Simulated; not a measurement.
System: C3H7F, charge 0, multiplicity 1. SMILES: CCCF
Coordinates optimised at B3LYP-D3(BJ)/def2-TZVP:
```xyz
11

C      1.5972     0.1985     0.1045
C      0.4634    -0.7788    -0.1922
C     -0.8764    -0.3178     0.3362
F     -1.2573     0.8787    -0.2853
H      1.3939     1.1739    -0.3382
H      1.7230     0.3383     1.1809
H      2.5435    -0.1649    -0.2985
H      0.3757    -0.9435    -1.2696
H      0.6749    -1.7544     0.2580
H     -0.8372    -0.1203     1.4111
H     -1.6624    -1.0486     0.1336
```

Computed values are from the program. Cores are frozen in the correlated levels unless marked. Open shells are spin-unrestricted. No spin-orbit coupling. Non-relativistic. CBS marks a two-point X^-3 extrapolation of the correlation energy; Hartree-Fock from the larger set. The bracket is a focal-point correction in the basis named.

The atomisation energy De is 1015.3 kcal/mol at RI-MP2/CBS(aug-cc-pVTZ,aug-cc-pVQZ)+[CCSD(T)-MP2]/aug-cc-pVTZ and the total energy is -218.1596 Eh at RI-MP2/CBS(aug-cc-pVTZ,aug-cc-pVQZ)+[CCSD(T)-MP2]/aug-cc-pVTZ. The dipole moment is 1.91 D at CCSD(T)/aug-cc-pVDZ and the T1 diagnostic comes out as 0.010 at CCSD/aug-cc-pVTZ. The measured enthalpy of formation, 298 K is -68.3 kcal/mol (CRC Handbook, as tabulated in the package chemicals; older table, unchecked).
